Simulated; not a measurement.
Values are calculated unless marked as measured or tabulated.
Md62+, 39 electrons, occupied as [Kr] 4d3.

Code: a radial shooting solver on a logarithmic mesh with Libxc functionals. Model: scalar-relativistic Kohn-Sham, exchange-only LDA, spin-polarised, spherical densities, point nucleus; open shells are filled with parallel spins first (spin-orbit coupling, left out, can overturn this in heavy ions).

Energy parts (eV):
part                   energy
total              -883239.45
kinetic            1111515.68
electron-nucleus  -2137986.18
Hartree             153731.45
exchange            -10500.40

Orbitals (lengths in bohr, moments of r in powers of bohr):
orbital  occ.  eigenvalue (eV)  <1/r>
1s up       1        -150262.8  148.0
1s down     1        -150262.6  148.0
2s up       1        -32109.64  34.91
2s down     1        -32104.45  34.91
2p up       3        -26359.16  27.28
2p down     3        -26354.43  27.28
3s up       1        -10930.00  12.86
3s down     1        -10926.27  12.86
3p up       3        -9353.272  10.77
3p down     3        -9349.187  10.77
3d up       5        -8231.866  9.867
3d down     5        -8226.772  9.868
4s up       1        -5130.678  6.143
4s down     1        -5117.437  6.144
4p up       3        -4555.399  5.364
4p down     3        -4542.320  5.362
4d up       3        -4109.939  4.962
4d down     0        -4096.791  4.961

The highest occupied level is 4d up at -4109.9 eV. Summed over all electrons, <r^2> = 1.241 bohr^2, which gives a Langevin (diamagnetic) susceptibility term of -0.983 x 10^-6 cm^3/mol.

Timing: the calculation behind this took 0.2 s on one thread (processor not recorded).
